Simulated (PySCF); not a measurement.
NMP (C5H9NO), SMILES CN1CCCC1=O.

Geometry: B3LYP-D3(BJ)/def2-SVP. The values are those of a single conformer.

Two levels are set side by side: PBE/def2-TZVP (PySCF) and PBE0/def2-TZVP (PySCF). Same geometry, gas phase. Differences are taken from unrounded values.

```json
[
 {"quantity": "orbital gap (eV)", "PBE": "5.26"},
 {"quantity": "highest occupied level (eV)", "PBE": "-5.52"},
 {"quantity": "lowest empty level (eV)", "PBE": "-0.25"},
 {"quantity": "dipole moment (D)", "PBE": "3.78"}
]
```

Task: These are the PBE values. What does PBE0 give? (Estimate from the structure and the level; the computed values follow.)

Result: 
| quantity | PBE0 | PBE minus PBE0 |
|---|---|---|
| orbital gap (eV) | 7.72 | -2.45 |
| highest occupied level (eV) | -6.90 | 1.39 |
| lowest empty level (eV) | 0.81 | -1.07 |
| dipole moment (D) | 3.93 | -0.15 |

PBE's occupied levels lie high since its potential decays too fast outside the molecule; exact exchange lowers them and widens the gap. Differences between two approximate levels are no errors against the true value.

Rough cost on one machine, each run with all the roots and properties that it gave: PBE0 against PBE within a factor of 2.
